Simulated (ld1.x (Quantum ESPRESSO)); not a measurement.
Wu–Cohen TM dataset for hydrogen (H), non-relativistic all-electron reference.

The input file (ld1.x (Quantum ESPRESSO) 7.5):

```
&input
   title='H', zed=1., rel=0, dft='WC', iswitch=3,
   config='1s1 2p-2',
   nld=2, rlderiv=0.80, eminld=-2.0, emaxld=5.0, deld=0.02
 /
 &inputp
   pseudotype=2, tm=.true., lloc=-1, rcloc=0.70,
   nlcc=.false.,
   file_pseudopw='H.UPF', file_wfcaegen='ae.wfc', file_wfcncgen='nc.wfc', file_beta='beta', file_chi='chi'
 /
2
1S  1  0   1.00   0.00  0.70  0.70  0.0
2P  2  1  -2.00   0.15  0.65  0.65  0.0
 &test
   configts(1)='1s1'
 /
```

Command:

```bash
ld1.x < H.in > H.out
```

Resulting log (shortened: banner, matrices, multipoles, cross overlaps and the repeated all-electron block are left out):

```
Program LD1 v.7.5
     --------------------------- All-electron run ----------------------------

     H

     atomic number is  1.00
     dft =WC   lsd =0 sic =0 latt =0  beta=0.20 tr2=1.0E-14
     Exchange-correlation= WC
                           (   1   4  11   4   0   0   0)
     mesh = 929 r(mesh) =  99.48432 a.u. xmin = -7.00 dx = 0.01250
     1 Ry =  13.60569312 eV

     n l     nl                  e(Ry)          e(Ha)          e(eV)
     1 0     1S 1( 1.00)        -0.4680        -0.2340        -6.3672

     final scf error:  2.5E-15 reached in  31 iterations

     Etot =      -0.904428 Ry,      -0.452214 Ha,     -12.305365 eV

     Ekin =       0.880987 Ry,       0.440493 Ha,      11.986435 eV
     Encl =      -1.875379 Ry,      -0.937690 Ha,     -25.515833 eV
     Eh   =       0.576564 Ry,       0.288282 Ha,       7.844547 eV
     Exc  =      -0.486599 Ry,      -0.243299 Ha,      -6.620514 eV

     normalization and overlap integrals

     s(1S/1S) =  1.000000  <r> =   1.6428  <r2> =    3.6887  r(max) =   1.0382

     ------------------------ End of All-electron run ------------------------

     --------------------- Generating NC pseudopotential ---------------------

      Generating local potential from pseudized AE potential:
      Matching radius rcloc =   0.7000

      Local pseudo, rcloc= 0.705 Estimated cut-off energy=    45.83 Ry

      Wfc   1S  rcut= 0.705  Using Troullier-Martins method

      Wfc   2P  rcut= 0.654  Using Troullier-Martins method

     ------------------- End of pseudopotential generation -------------------

     Computing logarithmic derivative in   0.80354
     Computing logarithmic derivative in   0.80354
     Computing the partial wave expansion
     R is outside the sphere for l=    0 j= 0.00
     R is outside the sphere for l=    1 j= 0.00

     ---------------------- Testing the pseudopotential ----------------------

     H

     atomic number is  1.00   valence charge is  1.00
     dft =WC   lsd =0 sic =0 latt =0  beta=0.20 tr2=1.0E-14
     mesh = 929 r(mesh) =  99.48432 xmin = -7.00 dx = 0.01250

     n l     nl             e AE (Ry)        e PS (Ry)    De AE-PS (Ry)
     1 0     1S   1( 1.00)       -0.46798       -0.46798       -0.00000

     eps = 1.1E-16  iter =  4

     Etot =      -0.904428 Ry,      -0.452214 Ha,     -12.305365 eV
     Etotps =    -0.904375 Ry,      -0.452188 Ha,     -12.304651 eV

     Ekin =       0.874426 Ry,       0.437213 Ha,      11.897167 eV
     Encl =      -1.755963 Ry,      -0.877981 Ha,     -23.891093 eV
     Ehrt =       0.576482 Ry,       0.288241 Ha,       7.843431 eV
     Ecxc =      -0.486409 Ry,      -0.243205 Ha,      -6.617935 eV
     Epseu=      -0.112910 Ry,      -0.056455 Ha,      -1.536222 eV

     ---------------------- End of pseudopotential test ----------------------
```

Generation and configuration tests took about 0.29 s on one core of a shared server CPU.

Transferability test of the new file with ld1.x, input:

```
&input
   title='H', zed=1., rel=0, dft='WC', iswitch=2,
   config='1s1 2p-2'
 /
 &test
   file_pseudo='H.UPF', nconf=2,
   configts(1)='1s1',
   configts(2)='1s0.5'
 /
```

```bash
ld1.x < H.test.in > H.test.out
```

Pseudopotential blocks of its output, shortened (energy terms left out):

```
     ---------------------- Testing the pseudopotential ----------------------

     n l     nl             e AE (Ry)        e PS (Ry)    De AE-PS (Ry)
     1 0     1S   1( 1.00)       -0.46798       -0.46798       -0.00000

     eps = 1.5E-15  iter =  3

     Etot =      -0.904428 Ry,      -0.452214 Ha,     -12.305367 eV
     Etotps =    -0.904375 Ry,      -0.452188 Ha,     -12.304650 eV

     ---------------------- End of pseudopotential test ----------------------

          ---------------------- Testing the pseudopotential ----------------------

     n l     nl             e AE (Ry)        e PS (Ry)    De AE-PS (Ry)
     1 0     1S   1( 0.50)       -0.91780       -0.91775       -0.00005

     eps = 2.4E-16  iter =  4

     Etot =      -0.560247 Ry,      -0.280123 Ha,      -7.622544 eV
     Etotps =    -0.560203 Ry,      -0.280102 Ha,      -7.621953 eV
     dEtot_ae =       0.344181 Ry
     dEtot_ps =       0.344172 Ry,   Delta E=       0.000009 Ry

     ---------------------- End of pseudopotential test ----------------------
```
